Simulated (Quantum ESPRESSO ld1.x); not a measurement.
Task: Fm70+, configuration [Ar] 3d10 4s2. Method: Dirac Kohn-Sham, PBEsol, spin-unpolarised, spherical densities, point nucleus; computed with ld1.x of Quantum ESPRESSO 7.5. Some entries of the table are withheld. Estimate them.

| orbital | occ. | eigenvalue (eV) | <1/r> (bohr^-1) |
|---|---|---|---|
| 1s1/2 | 2 | (1) | 145.0 |
| 2s1/2 | 2 | -32190.0 | 37.44 |
| 2p1/2 | 2 | -31288.5 | (2) |
| 2p3/2 | 4 | -25403.0 | (3) |
| 3s1/2 | 2 | -11557.8 | (4) |
| 3p1/2 | 2 | (5) | 13.57 |
| 3p3/2 | 4 | (6) | 10.37 |
| 3d3/2 | 4 | -9154.71 | (7) |
| 3d5/2 | 6 | -8870.83 | (8) |
| 4s1/2 | 2 | -5752.83 | (9) |

Result: 
(1) 1s1/2 eigenvalue (eV): -147316
(2) 2p1/2 <1/r> (bohr^-1): 37.23
(3) 2p3/2 <1/r> (bohr^-1): 25.19
(4) 3s1/2 <1/r> (bohr^-1): 13.72
(5) 3p1/2 eigenvalue (eV): -11167.0
(6) 3p3/2 eigenvalue (eV): -9718.18
(7) 3d3/2 <1/r> (bohr^-1): 10.24
(8) 3d5/2 <1/r> (bohr^-1): 9.656
(9) 4s1/2 <1/r> (bohr^-1): 6.633

Timing: the run behind this took 0.6 s of wall time on one thread (processor not recorded).
